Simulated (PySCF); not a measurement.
Finite-field polarisability of Zr+ (zirconium, charge +1)

[Kr] 4d2 5s1, high-spin 4F determinant. All numbers are calculated (PySCF 2.14, scalar relativity through the core potential, in aug-cc-pwCVDZ-PP with ECP28MDF (6s6p5d3f, 70 functions)). Frozen: 4s2 4p6. Energy changes in a uniform field (μhartree):

```tsv
axis	F (au)	HF	MP2	CCSD	CCSD(T)
x	0.0016	-100.468	-94.867	-94.516	-94.532
x	0.0032	-402.018	-379.718	-378.394	-378.470
y	0.0016	-100.468	-94.867	-94.516	-94.532
y	0.0032	-402.018	-379.718	-378.394	-378.470
z	0.0016	-100.432	-94.829	-94.470	-94.485
z	0.0032	-401.438	-379.112	-377.673	-377.729
```

Q: Derive α along x at CCSD(T) from the two fields.

A: With ΔE = −αF²/2 − γF⁴/24, α = −(16 ΔE(F) − ΔE(2F))/(6F²) = 73.83 bohr³.

Q: And the mean polarisability at each level?

A: HF 78.48, MP2 74.10, CCSD 73.82, CCSD(T) 73.83 bohr³.

A double-zeta set is small for polarisabilities.
